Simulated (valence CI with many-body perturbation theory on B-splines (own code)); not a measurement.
# Og¹⁰⁴⁺: calculated level list

Computed by relativistic CI+MBPT: four valence electrons over a frozen Dirac-Fock core [Ne], radial functions for each j: 11 s, 11 p, 10 d, 8 f, 5 g, 2 h, with the one-electron correlation potential Σ1 (screened to all orders), the two-electron term Σ2, the three-electron term Σ3, Breit, model QED; selected single and double excitations, second order for the rest, scaled by the run's own slope (own B-spline code, finite nucleus).

The last digits are not significant, and no measured levels were compared; by estimate large intervals hold to a few tenths of a per cent, small ones and those within an open d or f shell to about a per cent. Among the levels kept, up to 900 cm⁻¹ of a level comes from second order outside the variational space, and about a tenth of that is noise between levels of different J, which matters for small intervals. The start configuration was taken from a lighter ion of the sequence.

Levels 1 to 45 of 181, with energies above the lowest level, (3s^2 3p1/2^2) J=0. "Leading %" is the weight of the configuration and term that name the level; weights of strongly mixed levels are sums over their largest components and can fall short. In the jj column 3d3/2^4 stands for four electrons in 3d with j = 3/2. Lifetimes count E1, E2, E3, M1 and M2 decay at the calculated energies, and are blank where another channel may lead or the interval is too uncertain; long ones can be off by a factor of two.

```tsv
No.	Configuration	Term	J	E (× 10³ cm⁻¹)	Leading %	Lifetime	Leading jj
1	3s2 3p2	3P	0	0.00	67		3s^2 3p1/2^2 (100 %)
2	3s2 3p2	3P	1	32853	100	3.07 ps	3s^2 3p1/2 3p3/2 (100 %)
3	3s2 3p2	1D	2	32954	66	15.6 ps	3s^2 3p1/2 3p3/2 (100 %)
4	3s 3p3	3P°	2	35493	49	14.2 ps	3s 3p1/2^2 3p3/2 (99 %)
5	3s 3p3	1P°	1	35842	26	10.9 fs	3s 3p1/2^2 3p3/2 (80 %)
6	3s2 3p 3d	3F°	2	36057	74	32.0 ps	3s^2 3p1/2 3d3/2 (99 %)
7	3s2 3p 3d	3D°	1	36845	40	1.65 fs	3s^2 3p1/2 3d3/2 (80 %)
8	3s 3p2 3d	3D	1	38787	49	7.74 ps	3s 3p1/2^2 3d3/2 (100 %)
9	3s 3p2 3d	3D	2	38911	30	3.80 ps	3s 3p1/2^2 3d3/2 (100 %)
10	3s2 3p 3d	3P°	2	41942	48	193 fs	3s^2 3p1/2 3d5/2 (100 %)
11	3s2 3p 3d	3F°	3	41988	46	218 fs	3s^2 3p1/2 3d5/2 (100 %)
12	3s 3p2 3d	3D	3	44591	40	218 fs	3s 3p1/2^2 3d5/2 (100 %)
13	3s 3p2 3d	3D	2	44832	27	195 fs	3s 3p1/2^2 3d5/2 (100 %)
14	3s2 3p2	3P	2	65995	66	677 fs	3s^2 3p3/2^2 (99 %)
15	3s2 3p2	1S	0	66294	66	800 fs	3s^2 3p3/2^2 (99 %)
16	3s 3p3	3D°	2	68179	50	14.8 fs	3s 3p1/2 3p3/2^2 (96 %)
17	3s 3p3	3D°	3	68464	97	19.6 fs	3s 3p1/2 3p3/2^2 (97 %)
18	3s 3p3	3P°	0	68601	84	11.0 fs	3s 3p1/2 3p3/2^2 (84 %)
19	3s 3p3	1D°	2	68812	56	5.43 fs	3s 3p1/2 3p3/2^2 (72 %)
20	3s 3p3	3P°	1	68850	27	6.95 fs	3s 3p1/2 3p3/2^2 (79 %)
21	3s 3p3	3P°	1	69025	34	2.40 fs	3s 3p1/2 3p3/2^2 (99 %)
22	3s2 3p 3d	3F°	3	69530	51	3.66 fs	3s^2 3p3/2 3d3/2 (97 %)
23	3s2 3p 3d	3D°	2	69664	36	1.54 fs	3s^2 3p3/2 3d3/2 (68 %)
24	3s2 3p 3d	3P°	1	69676	42	1.89 fs	3s^2 3p3/2 3d3/2 (79 %)
25	3s2 3p 3d	3P°	0	69693	84	2.36 fs	3s^2 3p3/2 3d3/2 (84 %)
26	3s 3p2 3d	5F	2	71202	32	38.9 fs	3s 3p1/2 3p3/2 3d3/2 (82 %)
27	3s 3p2 3d	5D	0	71292	75	157 fs	3s 3p1/2 3p3/2 3d3/2 (96 %)
28	3s 3p2 3d	5D	1	71322	47	113 fs	3s 3p1/2 3p3/2 3d3/2 (100 %)
29	3s 3p2 3d	5F	3	71403	38	94.4 fs	3s 3p1/2 3p3/2 3d3/2 (100 %)
30	3p4	3P	2	71576	37	7.22 fs	3p1/2^2 3p3/2^2 (55 %)
31	3s 3p2 3d	3G	4	71656	34	1.72 ps	3s 3p1/2 3p3/2 3d3/2 (100 %)
32	3p4	1S	0	71806	44	6.20 fs	3p1/2^2 3p3/2^2 (67 %)
33	3s 3p2 3d	3F	2	71870	53	6.06 fs	3s 3p1/2 3p3/2 3d3/2 (88 %)
34	3s 3p2 3d	3G	3	71996	30	2.97 fs	3s 3p1/2 3p3/2 3d3/2 (100 %)
35	3s 3p2 3d	3D	1	72093	39	2.70 fs	3s 3p1/2 3p3/2 3d3/2 (100 %)
36	3s 3p2 3d	3D	3	72123	29	3.11 fs	3s 3p1/2 3p3/2 3d3/2 (100 %)
37	3s 3p2 3d	3P	1	72146	30	3.11 fs	3s 3p1/2 3p3/2 3d3/2 (100 %)
38	3s 3p2 3d	3D	2	72202	27	2.04 fs	3s 3p1/2 3p3/2 3d3/2 (86 %)
39	3s 3p2 3d	3F	2	72556	19	1.55 fs	3s 3p1/2 3p3/2 3d3/2 (64 %)
40	3s 3p2 3d	3D	1	72603	33	1.46 fs	3s 3p1/2 3p3/2 3d3/2 (100 %)
41	3s 3p2 3d	3P	0	72670	37	1.75 fs	3s 3p1/2 3p3/2 3d3/2 (46 %)
42	3s2 3d2	3F	2	73244	44	1.08 fs	3s^2 3d3/2^2 (64 %)
43	3s2 3d2	3P	0	73638	43	1.01 fs	3s^2 3d3/2^2 (69 %)
44	3s 3p 3d2	5G°	2	74465	20	46.1 fs	3s 3p1/2 3d3/2^2 (50 %)
45	3p3 3d	3P°	0	74713	51	16.7 fs	3p1/2^2 3p3/2 3d3/2 (77 %)
```

The ionisation energy to 3s2 3p 2P°_1/2 of the next ion comes out as 22517 eV. All 181 levels together are meant to be complete up to 109770 × 10³ cm⁻¹.

Timing: the run behind this took 2.1 min of wall time on one thread of Arm Neoverse V1. The host was shared with other jobs, which can slow a run.
